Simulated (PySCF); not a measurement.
Method: delta-SCF UKS SCAN, pcX-2 on the ionised atom, pcseg-1 elsewhere, spin-free X2C in PySCF. Geometries: PBE0-D3(BJ)/def2-SVP; isolated species, one conformer each. Values against the vacuum level. 2p3/2 and 2p1/2 are the ΔSCF energy of one spin-free 2p hole plus the eigenvalues of a spin–orbit and ligand-field matrix of the shell.

Question: Order these sites by rising C 1s binding energy.
A. C3 in `[CH3:1][SiH:2]1[CH2:3][SiH2:4][CH2:5]1`
B. C3 in `[CH3:1][SiH2:2]/[CH:3]=[CH:4]/[SiH3:5]`
C. C2 in `[CH2:1]=[CH:2][S:3][SiH3:4]`
D. C1 in `[CH3:1][CH:2]1[SiH2:3][CH2:4][SiH2:5]1`

Answer: A (289.31 eV), B (290.02 eV), D (290.57 eV), C (291.28 eV).

The highest is bonded to S, C (double bond) and H, the lowest to 2 H and 2 Si; the range is 1.97 eV.

Question: Order these sites by rising Si 1s binding energy.
A. Si3 in `[OH:1][SiH2:2][SiH:3]([SiH3:4])[SiH3:5]`
B. Silicon in `C=CS[SiH3]`
C. Si4 in `[CH3:1][SiH:2]1[CH2:3][SiH2:4][CH2:5]1`

Answer: A (1845.46 eV), C (1846.12 eV), B (1847.14 eV).

The highest is bonded to S and 3 H, the lowest to H and 3 Si; the range is 1.68 eV.

Question: Order these sites by rising Si 2p3/2 binding energy.
A. Si2 in `[CH3:1][SiH:2]1[CH2:3][SiH2:4][CH2:5]1`
B. Silicon in `C=CS[SiH3]`
C. Si3 in `[OH:1][SiH2:2][SiH:3]([SiH3:4])[SiH3:5]`
D. Si5 in `[CH3:1][SiH2:2]/[CH:3]=[CH:4]/[SiH3:5]`

Answer: C (105.83 eV), A (106.18 eV), D (106.62 eV), B (107.34 eV).

The highest is bonded to S and 3 H, the lowest to H and 3 Si; the range is 1.51 eV.

1 of these hole states is spin-contaminated (⟨S²⟩ 0.86, against 0.75; counted from 0.85) and less certain.

Cost: 5 timed runs behind this (inputs of 10 to 15 atoms) needed 33 to 57 s of wall time each (median 40 s), on one thread of various Arm Neoverse and Intel Xeon processors (where recorded). Some hosts were shared, so the times are rough.
